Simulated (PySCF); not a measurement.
What settings do to a single point of [Pb(OH)5]−

The sound run of [Pb(OH)5]− (singlet) uses PySCF 2.14.0, RKS PBE, Pb def2-SVP with ECP60, O def2-SVP, H def2-SVP; non-relativistic Hamiltonian with scalar-relativistic core potentials where named; density fitting; no spin-orbit coupling, grid (50, 194), threshold 1e-8 Eh and 55 cycles, at the relaxed geometry:

```xyz
11

Pb   -0.0174    0.1337    0.1490
O    -0.2269    0.2703    2.3108
H     0.7359    0.2185    2.4948
O     2.1521    0.0825    0.4671
H     2.3147   -0.8231    0.1294
O    -0.1587    1.9599   -0.9978
H    -1.1408    1.9573   -1.0331
O    -2.2223   -0.0474   -0.0418
H    -2.4487   -0.0441    0.9113
O     0.0944   -1.8069   -0.8324
H    -0.8782   -1.9434   -0.8499
```

There Pb1 has a Mulliken charge of 0.66 e and the dipole about the centre of mass is 1.33 D. Each run below changes one thing and starts from free metal ions and neutral atoms unless it says otherwise; with 55 cycles, smearing, a level shift and second-order steps follow where DIIS fails, and their cycles count. Energy shifts count from the sound run.

| change | outcome | cycles | energy shift (eV) | largest force component (eV/Å) | charge on Pb1 (e) | dipole about the centre of mass (D) |
| --- | --- | --- | --- | --- | --- | --- |
| cycle limit 5 | not converged | 5 | – | – | – | – |
| grid (30, 86) | converged | 12 | 0.0162 | 0.31 | 0.66 | 1.33 |
| threshold 1e-05 | converged | 9 | 0.0004 | 0.03 | 0.66 | 1.33 |
| all coordinates × 0.94 | converged | 11 | 1.16 | 3.37 | 0.66 | 1.37 |

Question: How does the run with this change end: start from the bare core Hamiltonian, limit 90 cycles?

Answer: outcome converged, cycles 19, energy shift (eV) 0.0000, largest force component (eV/Å) 0.02, charge on Pb1 (e) 0.66, dipole about the centre of mass (D) 1.33.

Forces carry noise of the integration grid, about 0.01 to 0.03 eV/Å.

Time and hardware: 7 timed runs behind this (inputs of 11 atoms; 1 unconverged or failed) lasted 2.3 s to 3.9 min of wall time each (median 7.3 s), on 2 threads of Arm Neoverse V1. The hosts were shared, so the times are rough.
